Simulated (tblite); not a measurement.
C4H4BF3O.
Atom-mapped SMILES: `[O:1]=[C:2]1[C@@H:3]([B:4]([F:5])[F:6])[CH2:7][C@@H:8]1[F:9]` (hydrogens: H10 on C3; H11, H12 on C7; H13 on C8)

Computed with GFN2-xTB (tblite), gas phase: L-BFGS steps from a force-field or distance-geometry start until the largest atomic force falls under 0.01 eV/Å.

Step 47: E = -820.8483 eV
```
atom  x, y, z in Å  |  force x, y, z in eV/Å
O1     -0.6524    2.2712    0.4028   -0.012   0.039  -0.016
C2     -0.5367    1.1018    0.2341    0.023  -0.035   0.041
C3      0.3453    0.2369   -0.6708   -0.001  -0.009   0.016
B4      1.8808    0.2297   -0.2992   -0.004  -0.009  -0.008
F5      2.6664    1.2700   -0.4281   -0.004  -0.010  -0.030
F6      2.4577   -0.8440    0.1978    0.018   0.032   0.033
C7     -0.4887   -0.9950   -0.2435   -0.038  -0.008   0.001
C8     -1.2356   -0.1395    0.7949    0.006  -0.014   0.009
F9     -2.6000   -0.1469    0.7115    0.011  -0.015  -0.016
H10     0.2071    0.5438   -1.7102    0.024   0.003   0.003
H11     0.0835   -1.8207    0.1723   -0.014   0.016  -0.017
H12    -1.1526   -1.3643   -1.0198   -0.020   0.009  -0.016
H13    -0.9790   -0.3422    1.8405    0.012   0.002  -0.002
```

Step 48: E = -820.8488 eV
```
atom  x, y, z in Å  |  force x, y, z in eV/Å
O1     -0.6521    2.2712    0.4041    0.002   0.030  -0.020
C2     -0.5344    1.1018    0.2363    0.004  -0.040   0.044
C3      0.3460    0.2354   -0.6686    0.004   0.006   0.004
B4      1.8814    0.2304   -0.3006    0.010   0.001   0.008
F5      2.6666    1.2706   -0.4361   -0.012  -0.023  -0.031
F6      2.4579   -0.8392    0.2047    0.028   0.022   0.034
C7     -0.4901   -0.9953   -0.2442   -0.035  -0.006  -0.002
C8     -1.2353   -0.1388    0.7948   -0.009  -0.047   0.006
F9     -2.5995   -0.1434    0.7108    0.001  -0.012  -0.011
H10     0.2057    0.5425   -1.7067    0.023   0.018  -0.027
H11     0.0790   -1.8225    0.1725   -0.001   0.013  -0.011
H12    -1.1505   -1.3649   -1.0241   -0.025   0.025   0.004
H13    -0.9789   -0.3471    1.8393    0.010   0.014   0.002
```

Step 49: E = -820.8493 eV
```
atom  x, y, z in Å  |  force x, y, z in eV/Å
O1     -0.6501    2.2714    0.4059    0.012  -0.012  -0.018
C2     -0.5321    1.1014    0.2392   -0.013  -0.013   0.028
C3      0.3461    0.2341   -0.6673    0.006   0.014  -0.007
B4      1.8815    0.2306   -0.3021    0.014  -0.004   0.026
F5      2.6660    1.2704   -0.4440   -0.007  -0.014  -0.037
F6      2.4590   -0.8342    0.2120    0.028   0.013   0.031
C7     -0.4921   -0.9958   -0.2449   -0.012   0.002  -0.008
C8     -1.2356   -0.1390    0.7945   -0.010  -0.055   0.014
F9     -2.5990   -0.1406    0.7094   -0.019  -0.008  -0.006
H10     0.2049    0.5429   -1.7045    0.019   0.023  -0.036
H11     0.0760   -1.8227    0.1727    0.010   0.000  -0.005
H12    -1.1495   -1.3666   -1.0269   -0.033   0.038   0.014
H13    -0.9795   -0.3512    1.8383    0.006   0.018   0.004
```

Step 50: E = -820.8498 eV
```
atom  x, y, z in Å  |  force x, y, z in eV/Å
O1     -0.6463    2.2713    0.4088    0.016  -0.058  -0.007
C2     -0.5295    1.1006    0.2437   -0.028   0.013  -0.002
C3      0.3462    0.2330   -0.6657    0.006   0.017  -0.018
B4      1.8820    0.2307   -0.3039    0.021   0.000   0.039
F5      2.6658    1.2698   -0.4553   -0.009  -0.014  -0.041
F6      2.4614   -0.8282    0.2202    0.023   0.004   0.030
C7     -0.4942   -0.9963   -0.2454    0.016   0.007  -0.012
C8     -1.2369   -0.1401    0.7944   -0.013  -0.037   0.009
F9     -2.6000   -0.1378    0.7056   -0.019  -0.006   0.004
H10     0.2041    0.5446   -1.7021    0.015   0.024  -0.031
H11     0.0736   -1.8223    0.1735    0.017  -0.013  -0.001
H12    -1.1486   -1.3688   -1.0291   -0.040   0.049   0.019
H13    -0.9818   -0.3558    1.8376   -0.005   0.016   0.011
```

**Question.** Estimate the geometry and energy of step 51. (The exact step hangs on the optimiser's Hessian estimate; all steps are aligned on step 50, rigid shifts and turns removed.)

**Answer.** E = -820.8503 eV, largest force 0.100 eV/Å
```
atom  x, y, z in Å  |  force x, y, z in eV/Å
O1     -0.6425    2.2710    0.4114    0.012  -0.099   0.007
C2     -0.5276    1.0994    0.2480   -0.032   0.036  -0.034
C3      0.3462    0.2323   -0.6644    0.006   0.012  -0.026
B4      1.8824    0.2305   -0.3050    0.022  -0.002   0.047
F5      2.6652    1.2686   -0.4672   -0.001  -0.003  -0.044
F6      2.4642   -0.8220    0.2289    0.013  -0.002   0.027
C7     -0.4960   -0.9967   -0.2459    0.038   0.009  -0.013
C8     -1.2382   -0.1418    0.7947   -0.007  -0.006   0.009
F9     -2.6009   -0.1359    0.7017   -0.019  -0.007   0.016
H10     0.2044    0.5467   -1.7005    0.009   0.020  -0.015
H11     0.0714   -1.8224    0.1736    0.022  -0.022  -0.001
H12    -1.1487   -1.3695   -1.0307   -0.046   0.052   0.018
H13    -0.9842   -0.3597    1.8377   -0.017   0.012   0.010
```

The energy changes by -0.0005 eV. The first-order estimate −F·Δx gives -0.0007 eV and the mean of the old and new forces, exact on a quadratic surface, -0.0005 eV. The step makes an angle of 76° with the force vector and moves no atom by more than 0.012 Å.

What follows is the cost of the whole relaxation. On Arm Neoverse V1, one thread, shared host, this took 0.49 s of wall time.
